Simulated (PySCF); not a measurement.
Ga(Cp) (C5H5Ga), SMILES [Ga+].c1cc[cH-]c1 (of its parts, which are bonded in the computed structure), neutral, multiplicity 1.

The structure is a stationary point at ωB97X-D3(BJ)/def2-SVP. The isomer is the one that the SMILES or the coordinates give; other isomers of the formula were not compared.

Method: HF/def2-TZVP run with PySCF.

Symmetry labels are those of the subgroup Cs that the program uses (full group C5v).

Task: List the valence orbital energies around the gap with their symmetry. (An estimate is asked for; the answer gives what the named calculation found.)

Result: 
```json
[
 {"orbital": "HOMO−7", "symmetry": "A'", "energy (eV)": "-15.53"},
 {"orbital": "HOMO−6", "symmetry": "A'", "energy (eV)": "-14.90"},
 {"orbital": "HOMO−5", "symmetry": "A\"", "energy (eV)": "-14.90"},
 {"orbital": "HOMO−4", "symmetry": "A'", "energy (eV)": "-14.25"},
 {"orbital": "HOMO−3", "symmetry": "A\"", "energy (eV)": "-14.25"},
 {"orbital": "HOMO−2", "symmetry": "A'", "energy (eV)": "-9.02"},
 {"orbital": "HOMO−1", "symmetry": "A'", "energy (eV)": "-8.65"},
 {"orbital": "HOMO", "symmetry": "A\"", "energy (eV)": "-8.65"},
 {"orbital": "LUMO", "symmetry": "A'", "energy (eV)": "2.25"},
 {"orbital": "LUMO+1", "symmetry": "A\"", "energy (eV)": "2.25"},
 {"orbital": "LUMO+2", "symmetry": "A'", "energy (eV)": "3.22"},
 {"orbital": "LUMO+3", "symmetry": "A'", "energy (eV)": "4.35"}
]
```
